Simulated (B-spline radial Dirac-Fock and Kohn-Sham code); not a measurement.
# Photoemission from Fr⁺ at 4000 eV, detector at θ = 30°, φ = 0°

System: the Fr⁺ ion, [Xe] 4f14 5d10 6s2 6p6. Model: Dirac-Hartree-Slater photoionisation with a Latter tail; cross sections with all multipoles, angular parameters from the dipole term and its interference with E2. Program: an atomic code on a B-spline grid. Thresholds are orbital energies of the model. For linearly polarised light dσ/dΩ = σ/(4π) [1 + β P₂(cos θ) + (δ + γ cos²θ) sin θ cos φ], with θ from the polarisation vector and φ the angle between the beam and the projection of the electron momentum on the plane normal to the polarisation. The dipole factor is 1 + βP₂ and the non-dipole term is the rest of the bracket. Open shells are filled statistically over j.

```csv
subshell,threshold (eV),σ (kb),β,γ,δ,dipole factor,non-dipole term,dσ/dΩ (kb/sr)
3p3/2,3649.8,74.0,0.87,0.35,0.141,1.545,+0.202,10.3
3d3/2,3144.2,123,0.83,-0.29,-0.002,1.518,-0.111,13.7
3d5/2,3004.0,168,0.99,-0.26,0.006,1.620,-0.096,20.4
4s,1136.1,7.01,1.84,0.42,-0.003,2.148,+0.156,1.28
4p1/2,998.5,8.96,1.67,0.08,-0.007,2.042,+0.028,1.48
4p3/2,828.1,20.0,1.67,-0.03,0.003,2.043,-0.011,3.23
4d3/2,602.9,20.4,1.38,0.14,0.045,1.865,+0.075,3.16
4d5/2,570.9,27.9,1.36,0.20,0.041,1.849,+0.098,4.32
4f5/2,275.0,8.37,1.03,0.76,0.174,1.646,+0.373,1.34
4f7/2,267.0,10.4,1.01,0.78,0.175,1.629,+0.382,1.66
5s,237.8,1.82,1.85,0.26,-0.003,2.156,+0.095,0.326
5p1/2,186.4,2.09,1.72,0.02,-0.009,2.075,+0.002,0.345
5p3/2,149.2,4.38,1.72,-0.05,0.004,2.076,-0.017,0.718
5d3/2,73.96,3.30,1.43,0.21,0.044,1.895,+0.101,0.524
5d5/2,68.66,4.44,1.38,0.27,0.041,1.865,+0.123,0.702
6s,37.92,0.331,1.85,0.23,-0.003,2.158,+0.083,0.0589
6p1/2,24.57,0.305,1.73,0.01,-0.009,2.080,-0.001,0.0504
6p3/2,19.43,0.577,1.73,-0.05,0.004,2.082,-0.017,0.0948
```

Values without a named source are computed, but for edge energies of neutral atoms, which are taken from tables.
